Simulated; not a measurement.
`[OH][GaH][GeH3]` + `C1=CN1` → `[GeH3][N]1C=C1` + `[OH][GaH2]`  (cleavage of the Ge–Ga bond)

Program: an electronic-structure code. Geometries: PBE0-D4/def2-TZVP. ΔE: electronic, gas phase. CCSD(T)/CBS is the MP2 limit (def2-TZVPP, def2-QZVPP) plus CCSD(T) − MP2 in def2-TZVPP, frozen cores. Functionals use def2-TZVPP. For Ga, Ge outer-core shells are correlated without core-valence functions, which leaves a few kJ/mol of doubt a bond. Scalar relativity is left out up to krypton. One conformer a species, not always the lowest.

`[OH][GaH][GeH3]`:

Cartesian coordinates in Å:
```
O 0.077 -0.986 2.153
Ga -0.255 -1.121 0.398
Ge 0.079 0.856 -0.997
H 0.372 -0.116 2.432
H -0.733 -2.549 -0.021
H -1.229 1.264 -1.699
H 1.124 0.589 -2.095
H 0.564 2.063 -0.172
```

`C1=CN1`:

```xyz
6

C    -0.118   -0.504    0.538
C    -0.476   -0.010   -0.575
N     0.403    0.877    0.260
H    -0.128   -1.203    1.353
H    -1.042    0.057   -1.485
H     1.361    0.784   -0.090
```

`[GeH3][N]1C=C1`:

Cartesian coordinates in Å:
```
Ge 1.064 -0.767 -0.399
N -0.057 0.743 -0.470
C -1.481 0.541 -0.031
C -0.738 1.131 0.813
H 1.021 -1.446 -1.779
H 0.601 -1.757 0.698
H 2.491 -0.276 -0.103
H -2.398 0.162 -0.441
H -0.504 1.669 1.712
```

`[OH][GaH2]`:

```xyz
5

O     0.936   -0.350    0.792
Ga   -0.329   -0.058   -0.437
H     0.996    0.334    1.462
H    -1.183    1.245   -0.297
H    -0.421   -1.171   -1.521
```

```
     level  ΔE (eV)
r2SCANh-D4     0.61
    B2PLYP     0.56
    revPBE     0.67
      BLYP     0.61
```

(1) What does CCSD(T)/CBS give? (An estimate is asked.)

(2) What do rigid-rotor, harmonic-oscillator terms from PBE0-D4/def2-TZVP frequencies (298.15 K, 1 bar) make of the CCSD(T)/CBS value? (Estimate.)

Largest T1 diagnostic among the species: 0.015.

## Answers

(1) The calculation gave: +0.58 eV. The listed levels differ from it by 0.03, -0.02, 0.09, 0.03 eV.

(2) The calculation gave: ΔZPE = -0.13 eV, ΔH = +0.44 eV, ΔS = -12 J/(mol·K), ΔG = +0.48 eV. Modes under 50 cm⁻¹ make the entropy rough.

Leaving LDA and LC-ωPBE aside and taking each functional with its dispersion term where it has one, the values, not all of them listed here, spread over 0.18 eV, from B97M-V to HSE06-D4. LDA lies −0.04 eV from PBE without D4. The D4 term adds −0.03 eV with B3LYP and −0.02 eV with PBE0; it sums over pairs of atoms, weighted by their polarisabilities, and B3LYP, whose exchange is more repulsive, gets the larger term.

B3LYP here is the variant with VWN-RPA as its local correlation; programs differ in this.

CCSD(T)/CBS has its own doubt, a few kJ/mol and more with outer-core shells, so smaller differences from it don't rank the levels.

Wall times of runs on species here (5 to 9 atoms): LC-wPBE/def2-TZVPP single point (4 runs), 0.9 to 2.9 s each on 2 to 4 threads; r2SCANh-D4/def2-TZVPP single point (4 runs), 1.5 to 5.5 s each on 2 to 4 threads; CCSD(T)/def2-QZVPP single point, 4.3 s on one NVIDIA H100 GPU, with 2 threads; MP2/def2-QZVPP single point (3 runs), 4.4 to 24 s each on 2 to 4 threads; PBE0-D4/def2-TZVP relaxation (4 runs), 6 to 73 s each on 2 to 4 threads; PBE0-D4/def2-TZVP vibrational analysis (4 runs), 23 s to 2.4 min each on 2 to 4 threads. The processor was Arm Neoverse V2 (where recorded). Some hosts and some GPUs were shared, so the times are rough. The program was a development build.
